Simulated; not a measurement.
Consider the formal exchange of groups at a B–S bond: `C=C(N)SBO` + `BC` → `CBBO` + `C=C(N)S`.

Isolated molecules relaxed with PBE0-D4/def2-TZVP; ΔE leaves out vibrations. CBS: MP2 limit from def2 TZ/QZ plus the TZ coupled-cluster correction, frozen cores. This one scheme is used for every species. DFT in def2-TZVPP. B3LYP here is the variant with VWN-RPA as its local correlation; programs differ in this. One conformer a species, not always the lowest.

`C=C(N)SBO`:

Cartesian coordinates in Å:
```
C -1.257 1.230 -0.987
C -0.705 0.298 -0.214
N -0.320 0.503 1.120
S -0.343 -1.315 -0.852
B 1.372 -1.613 -0.300
O 2.069 -0.806 0.513
H -1.541 2.194 -0.581
H -1.425 1.049 -2.039
H -0.619 1.400 1.481
H -0.611 -0.247 1.734
H 1.862 -2.619 -0.722
H 1.516 -0.074 0.847
```

`BC`:

```xyz
7

B    -0.740    0.421    0.218
C     0.528   -0.388   -0.146
H    -1.572    0.668   -0.609
H    -0.886    0.875    1.318
H     0.417   -1.072   -0.990
H     1.239    0.389   -0.482
H     1.015   -0.892    0.691
```

`CBBO`:

```xyz
10

C     0.167    1.179    0.897
B     0.639    0.085   -0.110
B    -0.380   -0.781   -1.129
O    -1.021   -1.955   -0.888
H     0.852    2.028    0.978
H    -0.856    1.540    0.778
H     0.218    0.683    1.881
H     1.826   -0.125   -0.159
H    -0.593   -0.331   -2.232
H    -0.853   -2.322   -0.016
```

`C=C(N)S`:

Cartesian coordinates in Å:
```
C 1.030 -0.349 0.493
C -0.091 0.164 -0.018
N -0.426 0.181 -1.361
S -1.307 1.035 0.930
H 1.706 -0.918 -0.134
H 1.308 -0.189 1.524
H -1.392 -0.026 -1.565
H 0.218 -0.314 -1.958
H -1.046 0.416 2.090
```

(1) Is it downhill or uphill in electronic energy at CCSD(T)/CBS, and by how much? (Best estimate.)

(2) What do these levels give: PBE-D4, PBE0-D4, ωB97M-V, B2PLYP, PBE, PBE0, B3LYP, HF/def2-TZVPP, SCS-MP2/def2-TZVPP, CCSD/def2-TZVPP, CCSD(T)/def2-TZVPP, HF/def2-QZVPP? (Best estimate.)

Largest T1 diagnostic among the species: 0.013.

## Answers

(1) The program gave: Uphill: ΔE = +1.28 eV.

(2) The program gave: PBE-D4 1.24, PBE0-D4 1.25, ωB97M-V 1.27, B2PLYP 1.26, PBE 1.19, PBE0 1.21, B3LYP 1.17, HF/def2-TZVPP 1.16, SCS-MP2/def2-TZVPP 1.32, CCSD/def2-TZVPP 1.25, CCSD(T)/def2-TZVPP 1.30, HF/def2-QZVPP 1.15 eV.

The D4 term adds +0.08 eV with B3LYP and +0.04 eV with PBE0; it sums over pairs of atoms, weighted by their polarisabilities, and B3LYP, whose exchange is more repulsive, gets the larger term. In def2-TZVPP, CCSD(T) changes the Hartree–Fock value by +0.13 eV (the triples alone add +0.05 eV) and MP2 changes it by +0.22 eV.

Wall-clock times of runs on species here (7 to 12 atoms): PBE-D4/def2-TZVPP single point (4 runs), 1.5 to 3.1 s each on 2 to 4 threads; CCSD(T)/def2-QZVPP single point, 6.5 s on one NVIDIA H100 GPU, with 2 threads; B97M-V/def2-TZVPP single point (3 runs), 3.1 to 9.5 s each on 2 threads; MP2/def2-QZVPP single point (3 runs), 20 to 33 s each on 2 to 4 threads; PBE0-D4/def2-TZVP relaxation (4 runs), 12 to 43 s each on 2 to 4 threads; PBE0-D4/def2-TZVP vibrational analysis (3 runs), 38 s to 2 min each on 2 threads. They ran on Arm Neoverse V1 or Arm Neoverse V2 (where recorded). Some hosts and some GPUs were shared, so the times are rough. The program was a development build.
